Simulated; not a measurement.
Neutral lawrencium, 103 electrons, occupied as [Rn] 5f14 7p3 (not the ground configuration).

Method: scalar-relativistic Kohn-Sham, SCAN, spin-unpolarised, spherical densities, finite nucleus; meta-GGA in the generalised Kohn-Sham scheme; Fermi nuclear charge, rms radius 5.95 fm (estimated from 0.836 A^(1/3) + 0.57 fm); computed with a radial shooting solver on a logarithmic mesh with Libxc functionals.

Energy parts (eV):
| part | energy |
|---|---|
| total | -1020348.81 |
| kinetic | 1268470.96 |
| electron-nucleus | -2645609.47 |
| Hartree | 372657.20 |
| exchange-correlation | -15867.48 |

Orbitals (lengths in bohr, moments of r in powers of bohr):
orbital  occ.  eigenvalue (eV)      <r^2>      <r>
1s          2        -153908.2  0.0001868  0.01142
2s          2        -30161.59   0.002745  0.04788
2p          6        -23885.64   0.002640  0.04633
3s          2        -7902.190    0.01766   0.1240
3p          6        -6198.325    0.01998   0.1311
3d         10        -4969.769    0.01687   0.1202
4s          2        -2154.053    0.07966   0.2657
4p          6        -1599.127    0.09636   0.2914
4d         10        -1128.624     0.1042   0.3011
4f         14        -663.4733    0.09730   0.2898
5s          2        -509.4627     0.3212   0.5363
5p          6        -330.6794     0.4170   0.6098
5d         10        -166.8111     0.5565   0.7002
6s          2         -76.6098      1.557    1.180
6p          6         -36.3706      2.532    1.501
5f         14         -18.3373      1.179   0.9850
7p          3          -3.1341      24.77    4.684

The highest occupied level is 7p at -3.134 eV. Summed over all electrons, <r^2> = 121.3 bohr^2, which gives a Langevin (diamagnetic) susceptibility term of -96.1 x 10^-6 cm^3/mol. The density falls to 0.001 e/bohr^3 at r = 5.91 bohr. The electron density at the nucleus is 1.781e+07 e/bohr^3 (large components only).

Run time: the calculation behind this took 0.18 s of wall time on one thread (processor not recorded).
